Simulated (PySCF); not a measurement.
## Highest orbital energy against ionisation energy along the noble gases

Calculated with PySCF 2.14, no spin-orbit coupling. Each cell gives −ε(HOMO) / ΔSCF in eV; NIST values include spin-orbit coupling, (s) semi-empirical, (t) theoretical.

```csv
species,UHF,LDA,PBE,PBE0,r2SCAN,NIST (lowest levels)
"Ne(2+) (aug-cc-pCVTZ-DK, spin-free X2C)",64.082 / 61.801,52.112 / 63.602,52.531 / 63.862,55.725 / 63.712,53.370 / 63.601,63.423
"Ar(2+) (aug-cc-pCVTZ-DK, spin-free X2C)",40.427 / 39.387,34.095 / 40.846,34.160 / 40.729,36.013 / 40.727,34.593 / 40.693,40.735 ± 0.012 (s)
"Xe(2+) (aug-cc-pwCVTZ-DK3, spin-free X2C)",30.070 / 29.373,25.930 / 30.855,25.749 / 30.504,27.104 / 30.524,26.068 / 30.512,31.05 ± 0.04 (s)
"Rn(2+) (aug-cc-pwCVTZ-DK3, spin-free X2C)",28.183 / 27.540,24.439 / 29.075,24.202 / 28.687,25.469 / 28.695,24.472 / 28.612,29.4 ± 1 (s)
```

**Question.** How far is −ε(HOMO) from ΔSCF on average for each method, and why?

**Answer.** UHF 1.17 eV; LDA -6.95 eV; PBE -6.79 eV; PBE0 -4.84 eV; r2SCAN -6.23 eV. Hartree-Fock orbital energies lack relaxation and so exceed the ΔSCF value; semilocal functionals have convex E(N) from self-interaction, so their HOMO lies far too high; exact exchange moves hybrids part of the way back.
